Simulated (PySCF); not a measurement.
**Basis-set dependence of At2 at MP2**

PySCF, RHF reference; singlet, unpaired electrons none; De to At + At without counterpoise correction. Frozen cores follow the default of each basis and core potential.

| basis | relativity | functions | Re (Å) | ωe (cm⁻¹) | De (eV) | frozen orbitals |
| --- | --- | --- | --- | --- | --- | --- |
| cc-pVDZ-PP | scalar-relativistic core potentials | 46 | 2.897 | 156 | 1.39 | 8 |
| def2-SVP | scalar-relativistic core potentials | 52 | 2.903 | 156 | 1.41 | 8 |
| def2-TZVPP | scalar-relativistic core potentials | 100 | 2.818 | 169 | 1.93 | 8 |

How does each smaller set differ from the one with most functions, def2-TZVPP?

cc-pVDZ-PP: +7.9 pm, -7.7 % in ωe, -0.54 eV in De; def2-SVP: +8.5 pm, -7.7 % in ωe, -0.52 eV in De. All at MP2; the set with most functions is neither the basis-set limit nor always the best.

Correlated steps freeze 8 core orbitals. Correlated levels converge slowly with the basis: in double zeta they bind strong bonds too weakly, by up to about 1 eV, and carry superposition errors of some tenths. Spin–orbit coupling is left out, which matters for elements this heavy, above all for dissociation energies. Where the molecule has an RHF reference, its open-shell atoms are computed with UHF.
